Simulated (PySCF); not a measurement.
Several compounds and their computed core spectra got separated.

Computed with PySCF 2.14.0, delta-SCF UKS SCAN, pcX-2 on the ionised atom, pcseg-1 elsewhere, spin-free X2C. Geometries: PBE0-D3(BJ)/def2-SVP; isolated species, one conformer each.

Line lists (1s up to Mg, 2p3/2 beyond, nothing for Se; areas count atoms within a level, one atom standing for each set equivalent by bonding):
1. B 1s: 193.05 eV; C 1s: 290.91 (area 1), 290.92 (area 1), 290.95 (area 1), 290.95 (area 1), 291.13 (area 1) eV; P 2p3/2: 137.08 eV
2. C 1s: 289.65 (area 2), 289.66 (area 1) eV; Si 2p3/2: 106.21 (area 1), 106.25 (area 2) eV; P 2p3/2: 135.91 eV
3. C 1s: 290.33 (area 1), 290.82 (area 1), 290.86 (area 1), 291.15 (area 1) eV; P 2p3/2: 137.71 eV

Structures:
A. `P[SiH]1C[SiH2]C[SiH2]C1`
B. `[BH3-][P@H+](CC)C1CC1`
C. `[P@H](C)(=[Se])/C=C/C`

**Question.** Match each list to its structure.

**Answer.** 
- 1 = B: no other candidate has this set of levels. B 1s: 193.05 four-coordinate boron; C 1s: 290.91 three-membered-ring carbon, 290.92 sp3 carbon bound to phosphorus, 290.95 sp3 carbon bound to phosphorus, 290.95 three-membered-ring carbon, 291.13 methyl carbon; P 2p3/2: 137.08 phosphorus bonded to B, 2 C and H.
- 2 = A: no other candidate has this set of levels. C 1s: 289.65 sp3 carbon bound to silicon (×2), 289.66 sp3 carbon bound to silicon; Si 2p3/2: 106.21 SiH silicon, 106.25 SiH2 silicon (×2); P 2p3/2: 135.91 three-coordinate phosphorus.
- 3 = C: no other candidate has this set of levels. C 1s: 290.33 alkene CH carbon, 290.82 alkene CH carbon, 290.86 sp3 carbon bound to phosphorus, 291.15 allylic carbon; P 2p3/2: 137.71 phosphorus bonded to 2 C, Se and H.

Spin–orbit coupling isn't in the SCF: each 2p doublet comes from a relaxed spin-free hole plus a matrix of the shell (mean-field spin–orbit coupling and the ground-state 2p splitting), with 2p3/2 averaged over its two sublevels. 1 of these hole states is spin-contaminated (⟨S²⟩ 0.85, against 0.75; counted from 0.85) and less certain.

Timing: 3 timed runs behind this (inputs of 15 to 21 atoms) needed 43 s to 4.2 min of wall time each, on one thread of various AMD EPYC and Arm Neoverse processors. The hosts were shared with other jobs.
